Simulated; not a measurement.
Correlation energies from several functionals, in hartree. Species: Cr14+ [Ne]; Sb [Kr] 4d10 5s2 5p3; N [He] 2s2 2p3. Method: non-relativistic Kohn-Sham, PBE, spin-polarised, spherical densities, point nucleus; computed with a radial shooting solver on a logarithmic mesh with Libxc functionals. Every spin shell is full or empty, so the densities are truly spherical. Functionals are evaluated on that one density, not self-consistently.

functional	Cr14+	Sb	N
PW92	-1.0653	-4.8336	-0.42616
PZ	-1.0656	-4.8305	-0.42060
Wigner	-0.54956	-2.6493	-0.26713
Chachiyo	-1.0535	-4.7689	-0.41254
PBE	-0.42367	-2.7024	-0.17861
PW91	-0.49020	-2.9194	-0.19689
AM05	-0.96453	-4.5055	-0.37988
OP (B88)	-0.48224	-2.4749	-0.19313
TPSS	-0.42737	-2.7029	-0.18346
revTPSS	-0.43430	-2.7364	-0.19172
SCAN	-0.41162	-2.6999	-0.18043
B95	-0.57785	-3.2835	-0.19051
Tao-Mo	-0.38804	-2.6092	-0.15232

Run times: 3 timed runs behind this needed 0.15 to 0.32 s of wall time each, on one thread (processor not recorded).
